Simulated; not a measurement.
Task: Method: non-relativistic Kohn-Sham, PBE, spin-unpolarised, spherical densities, point nucleus; computed with a radial shooting solver on a logarithmic mesh with Libxc functionals. Each species is in its NIST ground configuration. Rank Rn4+, U4+, Ac4+, Th4+, Ra4+, Fr4+, At4+, Bi4+, Pa4+, Tl4+, Pb4+, Po4+ by mean radius of the outermost orbital (bohr), largest first.

Result: At4+ 2.24, Bi4+ 2.16, Rn4+ 2.15, Po4+ 2.08, Fr4+ 2.07, Ra4+ 1.99, Ac4+ 1.93, Th4+ 1.86, Pa4+ 1.83, U4+ 1.79, Tl4+ 1.28, Pb4+ 1.25.

Cost: 24 timed runs behind this took 0.11 to 0.13 s of wall time each (median 0.12 s), on one thread (processor not recorded).
